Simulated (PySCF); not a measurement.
## A series of derivatives of C=CC(=O)CC[SiH3]

Parent skeleton `[CH2:1]=[CH:2][C:3](=[O:4])[CH2:5][CH2:6][SiH3:7]`; one hydrogen on atom 1 is replaced by X. Hydrogens on one atom are averaged.

- shielding tensors at PBE0/pcSseg-1 (GIAO)
- geometry: GFN2-xTB
- program: PySCF 2.14
- a single conformation, fast rotation and ring inversion assumed for equivalent nuclei, no solvent, non-relativistic

Chemical shifts δ = σref − σ; ¹³C (σref 186.93) and ²⁹Si (σref 349.16) and ¹H (σref 31.72) against TMS; ¹⁷O (σref 336.08) vs H2O, all at this level.

**Question.** Give δ (ppm) for X = CONH2, CH3, SOCH3, CHCl2, CN, OSiH3, Cl, CH=NH, cPr.

**Answer.** 
```tsv
X	SMILES	C1	C2	C3	O4	C5	C6	Si7	H(C1)	H(C2)
CONH2	NC(=O)/C=C/C(=O)CC[SiH3]	140.9	143.4	209.6	613.2	44.8	4.2	-74.8	6.82	7.35
CH3	C/C=C/C(=O)CC[SiH3]	154.3	140.6	208.4	627.4	35.8	4.4	-77.4	7.06	6.36
SOCH3	C[S@@](=O)/C=C\C(=O)CC[SiH3]	194.1	131.6	205.1	658.4	44.0	4.9	-69.1	8.10	6.78
CHCl2	O=C(/C=C\C(Cl)Cl)CC[SiH3]	153.0	128.3	211.8	619.8	45.0	4.3	-73.1	6.33	6.12
CN	N#C/C=C/C(=O)CC[SiH3]	119.4	150.3	202.3	643.6	45.4	5.0	-71.2	6.70	6.93
OSiH3	O=C(/C=C/O[SiH3])CC[SiH3]	167.0	116.5	207.3	546.6	42.7	4.7	-78.3	7.93	5.93
Cl	O=C(/C=C/Cl)CC[SiH3]	153.9	136.0	200.5	612.1	44.5	5.2	-70.0	7.77	6.52
CH=NH	[H]/N=C\C=C/C(=O)CC[SiH3]	143.8	139.4	210.9	611.8	43.2	4.6	-73.6	6.29	6.49
cPr	O=C(/C=C/C1CC1)CC[SiH3]	166.9	130.6	205.4	562.9	42.4	4.5	-78.9	6.95	6.44
```

**Question.** Which position responds most, and to which substituents?

**Answer.** O4: from 546.6 ppm with OSiH3 to 658.4 ppm with SOCH3.

Unscaled 17O shifts of doubly bonded oxygen tend to come out too high, by tens of ppm or more. Experimental scales use liquid or dissolved standards, which lie at an offset from isolated H2O (liquid H2O: subtract about 36 ppm).

Run times: 9 timed runs behind this (PBE0/pcSseg-1 NMR shielding; inputs of 17 to 24 atoms) took 34 s to 1.9 min of wall time each (median 63 s), on one thread of Arm Neoverse N1 or Arm Neoverse V2. The hosts were shared with other jobs.
